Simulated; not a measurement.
```yaml
crystal:
  periodic: [false, false, false]
  atoms:
    - {symbol: V, position_ang: [-0.293205, -0.794291, 0.622086]}
    - {symbol: O, position_ang: [-0.389684, 0.243870, -0.759526]}
    - {symbol: O, position_ang: [0.682889, 0.550430, 0.137440]}
basis:
  gaussian: {orbitals: def2-TZVP, initial_orbitals: start.molden}
total_charge: 1
hamiltonian: {xc: pbe}
correlation: {method: rpa}
scf: {omitted_lower_state_checks: [starts]}
```

The file start.molden holds the orbitals of an earlier run on this structure, at another level or in another basis.

```sh
$ dft run in.yaml --threads 4 --pin off --events-out ev --progress --plain --max-ram 3916MiB
```

Output, abridged:

```
Functional definition: PBE
813 factors; integrals over basis functions are off by at most 1.2e-3 eV
mean field evaluation 1: about -29761.7945 eV, gradient 1.0e1 eV
mean field evaluation 2: about -29762.0049 eV, gradient 6.0e-1 eV
mean field evaluation 4: about -29762.0043 eV, gradient 3.8e-2 eV
mean field evaluation 8: about -29762.0043 eV, gradient 1.7e-6 eV
mean field -29762.00433565 eV, -1093.7334859241 hartree, gradient 1.8e-6 eV, S^2 0.000000; 0 other end points of the search recorded, 0 dependent functions left out; unrestricted orbitals would lower it
mean field evaluation 16: about -29720.9467 eV, gradient 4.2e0 eV
7 core orbitals not correlated: weight in the atoms' cores, before any rotation towards them, 1.000 or more for the frozen orbitals, at most 0.000 for the correlated occupied ones
reference -29717.57845319 eV, -1092.1008648566 hartree; 12, 12 occupied and 88, 88 virtual orbitals, 813 factors
Error: the energy between an occupied orbital and the lowest state that it is excited into in its spin channel is -0.3534 eV and must be positive: a state without a gap has no random-phase energy
```

(1) Can the result of this run be used?

Results:

(1) No. The run stopped with an error. The reference has no gap: an occupied orbital lies above an empty one, and the correlation energy can't be formed.

The calculation behind this (3 atoms in its input) lasted 2.5 s of wall time on 4 threads of Arm Neoverse V1. The host was shared with other jobs. The program was a development build.
